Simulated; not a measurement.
All-electron atom: Pa32+ in [Kr] 4d10 4f13 (the NIST ground configuration). Method: Dirac Kohn-Sham, PBE, spin-unpolarised, spherical densities, point nucleus; open shells are shared between the two j in proportion to 2j + 1; computed with a radial shooting solver on a logarithmic mesh with Libxc functionals.

Normalised radial functions P(r) = r R(r) (large component), r in bohr:

| r | 4p3/2 | 4f5/2 |
|---|---|---|
| 0.0005514 | 0.0020 | 0.0000 |
| 0.0006217 | 0.0025 | 0.0000 |
| 0.0007009 | 0.0031 | 0.0000 |
| 0.0007966 | 0.0040 | 0.0000 |
| 0.0008982 | 0.0050 | 0.0000 |
| 0.001013 | 0.0062 | 0.0000 |
| 0.001142 | 0.0077 | 0.0000 |
| 0.001287 | 0.0096 | 0.0000 |
| 0.001452 | 0.0119 | 0.0000 |
| 0.00165 | 0.0150 | 0.0000 |
| 0.00186 | 0.0187 | 0.0000 |
| 0.002097 | 0.0232 | 0.0000 |
| 0.002365 | 0.0287 | 0.0000 |
| 0.002666 | 0.0355 | 0.0000 |
| 0.003006 | 0.0438 | 0.0000 |
| 0.003417 | 0.0547 | 0.0000 |
| 0.003852 | 0.0672 | 0.0000 |
| 0.004343 | 0.0824 | 0.0000 |
| 0.004897 | 0.1006 | 0.0000 |
| 0.005521 | 0.1225 | 0.0001 |
| 0.006225 | 0.1486 | 0.0001 |
| 0.007075 | 0.1816 | 0.0001 |
| 0.007978 | 0.2181 | 0.0002 |
| 0.008995 | 0.2605 | 0.0003 |
| 0.01014 | 0.3090 | 0.0005 |
| 0.01143 | 0.3638 | 0.0007 |
| 0.013 | 0.4288 | 0.0011 |
| 0.01465 | 0.4952 | 0.0017 |
| 0.01652 | 0.5651 | 0.0025 |
| 0.01863 | 0.6361 | 0.0038 |
| 0.021 | 0.7045 | 0.0057 |
| 0.02368 | 0.7654 | 0.0085 |
| 0.02691 | 0.8147 | 0.0130 |
| 0.03035 | 0.8381 | 0.0193 |
| 0.03421 | 0.8304 | 0.0283 |
| 0.03858 | 0.7824 | 0.0411 |
| 0.04349 | 0.6855 | 0.0593 |
| 0.04904 | 0.5340 | 0.0847 |
| 0.05574 | 0.3104 | 0.1223 |
| 0.06284 | 0.0482 | 0.1702 |
| 0.07085 | -0.2500 | 0.2337 |
| 0.07989 | -0.5597 | 0.3157 |
| 0.09007 | -0.8463 | 0.4193 |
| 0.1024 | -1.0792 | 0.5556 |
| 0.1154 | -1.1828 | 0.7079 |
| 0.1301 | -1.1371 | 0.8814 |
| 0.1467 | -0.9209 | 1.0704 |
| 0.1654 | -0.5381 | 1.2651 |
| 0.1865 | -0.0231 | 1.4520 |
| 0.212 | 0.5998 | 1.6244 |
| 0.239 | 1.1645 | 1.7422 |
| 0.2695 | 1.6226 | 1.8012 |
| 0.3039 | 1.9057 | 1.7898 |
| 0.3426 | 1.9808 | 1.7044 |
| 0.3863 | 1.8574 | 1.5502 |
| 0.4391 | 1.5608 | 1.3256 |
| 0.495 | 1.2022 | 1.0804 |
| 0.5582 | 0.8392 | 0.8268 |
| 0.6293 | 0.5276 | 0.5893 |
| 0.7096 | 0.2961 | 0.3874 |
| 0.8 | 0.1466 | 0.2322 |
| 0.9093 | 0.0593 | 0.1196 |
| 1.025 | 0.0216 | 0.0565 |
| 1.156 | 0.0066 | 0.0232 |

4p3/2: eigenvalue -1872.7 eV, 2 radial nodes at r = 0.0641, 0.187 bohr, <r> = 0.353 bohr, 90 % of the charge inside 0.508 bohr. 4f5/2: eigenvalue -1263.2 eV, 0 radial nodes, <r> = 0.339 bohr, 90 % of the charge inside 0.518 bohr.

The calculation behind this took 0.14 s of wall time on one thread (processor not recorded).
